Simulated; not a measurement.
Consider the redistribution: `CB([SiH3])Cl` + `BS[SiH2]BC` → `CBB([SiH3])Cl` + `BS[SiH2]C`.

Isolated molecules relaxed with PBE0-D4/def2-TZVP; ΔE leaves out vibrations. CCSD(T)/CBS is the MP2 limit (def2-TZVPP, def2-QZVPP) plus CCSD(T) − MP2 in def2-TZVPP, frozen cores. Functionals use def2-TZVPP. B3LYP here is the variant with VWN-RPA as its local correlation; programs differ in this. Each species was taken in one conformer, which may not be the lowest.

```csv
level,ΔE (kcal/mol)
B3LYP-D4,-0.6
MP2/def2-TZVPP,-0.6
MP2/def2-QZVPP,-0.7
SCS-MP2/def2-QZVPP,-1.0
```

Task: What does CCSD(T)/CBS give? (An estimate is asked.)

Result: Computed: -0.6 kcal/mol. The listed levels differ from it by 0.0, 0.0, -0.1, -0.4 kcal/mol.

Largest T1 diagnostic among the species: 0.014.

In def2-TZVPP, CCSD(T) changes the Hartree–Fock value by +1.7 kcal/mol (the triples alone add +0.3 kcal/mol) and MP2 changes it by +1.5 kcal/mol.

CCSD(T)/CBS has its own doubt, a few kJ/mol and more with outer-core shells, so smaller differences from it don't rank the levels.

Wall-clock times of runs on species here: PBE0-D4/def2-TZVP vibrational analysis (2 runs), 2.4 to 7.9 min each. They ran on 2 threads of Intel Xeon Platinum 8581C (where recorded). Some shared hosts; development build.
